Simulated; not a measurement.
Input:

Input:
```yaml
crystal:
  periodic: [false, false, false]
  atoms:
    - {symbol: C, position_ang: [1.52204295, 0.76409418, 0.86245267]}
    - {symbol: C, position_ang: [0.51721036, 0.35322107, 0.22065803]}
    - {symbol: C, position_ang: [-0.50093923, -0.30584376, -0.24178175]}
    - {symbol: O, position_ang: [-1.42985533, -0.80778308, -0.74058882]}
    - {symbol: H, position_ang: [2.20895817, 1.59343571, 0.87673686]}
basis:
  gaussian:
    orbitals: def2-TZVPD
hamiltonian:
  xc: {name: LC-wPBE}
magnetization: {spin_polarized: true, initial_magnetization: 1}
output: {forces: true}
```

Question: Which total energy does the run end on?

Answer: -189.92938 Eh (LC-wPBE/def2-TZVPD). The basis has 160 functions.

It need not be the lowest isomer of its formula.
